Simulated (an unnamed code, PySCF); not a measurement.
Gas-phase reaction R1 → P1, each structure at its B3LYP-D3(BJ)/def2-TZVP stationary point, reached from a drawn start; harmonic modes at that level show minima.
R1, FH7OSiSn (SMILES F.[SiH3][O][SnH3]) (charge 0, multiplicity 1, Z-matrix in Å and degrees):
```
O
Si 1 1.6482
H 2 1.4781 1 108.03
H 2 1.4835 3 109.85 1 -120.56
H 2 1.4835 3 109.85 4 -118.88
H 1 1.6263 2 124.37 3 0.11
F 6 0.9524 1 164.60 2 179.71
Sn 1 2.0118 6 103.12 7 -0.07
H 8 1.6992 1 104.43 6 -60.48
H 8 1.6992 9 115.06 1 -113.88
H 8 1.7080 9 113.64 10 -133.45
```
P1, FH7OSiSn (SMILES O[SiH3].[F][SnH3]) (charge 0, multiplicity 1, Z-matrix in Å and degrees):
```
O
H 1 0.9709
Si 1 1.6480 2 118.53
H 3 1.4777 1 106.31 2 -178.90
H 3 1.4836 4 109.70 1 121.24
H 3 1.4855 4 109.30 5 118.27
F 2 1.8253 1 146.14 3 112.13
Sn 7 1.9678 2 99.36 1 5.03
H 8 1.6987 7 104.69 2 61.51
H 8 1.6998 9 115.96 7 114.53
H 8 1.7061 9 114.03 10 135.06
```

P less R. No zero-point or thermal terms; no spin–orbit coupling. One arrangement of each flexible species, with no search for the lowest. No counterpoise correction.

Cores are frozen in the correlated methods. In cc and def2 sets filled d and f shells under p-block atoms count as core. CBS: X⁻³ extrapolation of the correlation energy, Hartree–Fock from the larger set.

Programs: unnamed code (Gaussian orbitals); PySCF for the D3/D4 terms. All values are computed, each at the level named. Elements past Kr take the def2 small-core potentials, without spin–orbit coupling.

Task: What reaction energy does SCS-MP2/def2-SVPD give?

Result: -10 kJ/mol

Task: Predict the reaction energy from r2SCAN-D4/def2-TZVPPD.

Result: -14 kJ/mol

Task: What reaction energy does MP2/CBS(def2-TZVPPD, def2-QZVPPD) + ΔCCSD(T)/def2-TZVPPD give?

Result: -11 kJ/mol

The unnamed code is a first-principles code.
